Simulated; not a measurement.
Reactions of FGeH7Si2, SMILES `F[SiH2][GeH2][SiH3]`.

Calculated with an electronic-structure code (gas phase, PBE0-D4/def2-TZVP geometries, no zero-point term in ΔE). CCSD(T)/CBS adds triple-zeta CCSD(T) − MP2 to the extrapolated MP2 energy (def2 sets, frozen cores). This one scheme is used for every species. Functionals use def2-TZVPP. For Br, Ge, Se outer-core shells are correlated without core-valence functions, which leaves a few kJ/mol of doubt a bond. Scalar relativity is left out up to krypton. One conformer a species, not always the lowest.

| reaction | CCSD(T)/CBS(def2) (kJ/mol) |
| --- | --- |
| `F[SiH2][GeH2][SiH3]` + `NC[SeH]` → `NC[Se][SiH3]` + `F[SiH2][GeH3]` | -46 |
| `F[SiH2][GeH2][SiH3]` → `[SiH3][GeH3]` + `F[SiH]` | 217 |
| `F[SiH2][GeH2][SiH3]` + CH₃SH → `C[S][GeH2][SiH3]` + `F[SiH3]` | ? |
| `F[SiH2][GeH2][SiH3]` + CH₃SH → `[SiH3][GeH2][CH2]S` + `F[SiH3]` | 28 |
| `F[SiH2][GeH2][SiH3]` + `N[SiH](O)O` → `O[SiH](O)N[SiH2]F` + `[SiH3][GeH3]` | -67 |
| `F[SiH2][GeH2][SiH3]` + `[OH][Al]([Cl])[Br]` → `[SiH3][O][Al]([Cl])[Br]` + `F[SiH2][GeH3]` | -83 |
| `F[SiH2][GeH2][SiH3]` → `[GeH2]` + `F[SiH2][SiH3]` | ? |
| `F[SiH2][GeH2][SiH3]` + `C#CO` → `C#C[O][GeH2][SiH3]` + `F[SiH3]` | -23 |
| `F[SiH2][GeH2][SiH3]` → `[F][GeH2][SiH3]` + `[SiH2]` | ? |
| `F[SiH2][GeH2][SiH3]` + `[AlH3]` → `F[SiH2][AlH2]` + `[SiH3][GeH3]` | 22 |

(1) Fill in the missing values. (An estimate is asked.)

Largest T1 diagnostic: 0.015, for `F[SiH]`.

Results:

(1) The program gave: `F[SiH2][GeH2][SiH3]` + CH₃SH → `C[S][GeH2][SiH3]` + `F[SiH3]`: -31.1 kJ/mol; `F[SiH2][GeH2][SiH3]` → `[GeH2]` + `F[SiH2][SiH3]`: +210.0 kJ/mol; `F[SiH2][GeH2][SiH3]` → `[F][GeH2][SiH3]` + `[SiH2]`: +333.3 kJ/mol.

Wall times of runs on species here (3 to 12 atoms): PBE0-D4/def2-TZVPP single point (22 runs), 0.25 to 14 s each on 2 to 4 threads, plus one NVIDIA H100 GPU for one of the runs; PBE0-D4/def2-TZVP vibrational analysis (19 runs), 0.9 s to 4.1 min each on 2 to 4 threads. They ran on various AMD EPYC, Arm Neoverse and Intel Xeon processors (where recorded). Some hosts and some GPUs were shared with other jobs. The program was a development build.
